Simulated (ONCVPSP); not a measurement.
# Plane-wave convergence, ONCV potential for U (Z = 92)

ONCVPSP 4.0.1 input, shortened (lines: element, Z, core and valence counts, functional; n l f; lmax; l rc ep ncon nbas qcut; lloc lpopt rc5 dvloc0; l nproj debl; icmod fcfact rcfact), PBE, scalar-relativistic:

```
  U 92.00   13    5        4      upf
    1    0    2.00
    2    0    2.00
    2    1    6.00
    3    0    2.00
    3    1    6.00
    3    2   10.00
    4    0    2.00
    4    1    6.00
    4    2   10.00
    4    3   14.00
    5    0    2.00
    5    1    6.00
    5    2   10.00
    5    3    3.00
    6    0    2.00
    6    1    6.00
    6    2    1.00
    7    0    2.00
    3
    0    2.65    0.00    3    8    4.30
    1    2.70    0.00    3    8    4.40
    2    3.80    0.00    3    8    3.60
    3    1.70    0.00    4    9   11.50
    4    5    1.25   -1.00
    0    3    1.70
    1    2    2.90
    2    2    3.30
    3    2    0.50
    2    0.75    0.80
```

Q: For each optimised wave give the share of its norm inside rc, the residual kinetic energy above qcut (Ha) and the cutoffs (Ha) for errors of 10, 1, 0.1 and 0.01 mHa per electron.

A:

```
         wave  norm inside rc  residual KE  10 mHa  1 mHa  0.1 mHa  0.01 mHa
           6s           0.983      2.4e-06     2.3    4.9      7.0       8.7
           7s           0.128      8.9e-06     2.1    5.5      7.6       9.6
s projector 3           0.150      2.0e-04     5.3    7.9     10.1      28.8
           6p           0.915      1.7e-06     3.6    4.7      5.5       7.4
p projector 2           0.165      7.2e-05     4.3    5.8      9.1      37.9
           6d           0.708      8.0e-07     3.1    4.2      5.0       5.7
d projector 2           0.237      2.8e-04     5.3    5.9      9.9      16.1
           5f           0.703      6.8e-08    36.2   44.1     50.4      55.8
f projector 2           0.056      2.9e-09    28.1   37.6     45.6      51.8
```

The occupied waves need 44 Ha and 50 Ha for 1 and 0.1 mHa. Note: ghosts flagged at negative energy: s at -84.4 eV, p at -1.04 eV; GHOST(+) flagged for d at 122.1 eV. A true bound ghost makes a file unfit for plane-wave use. 2 of 4 tests not solved or not reliable.

Time and hardware: the ONCVPSP run behind this took 6.4 s of wall time on one thread (processor not recorded).
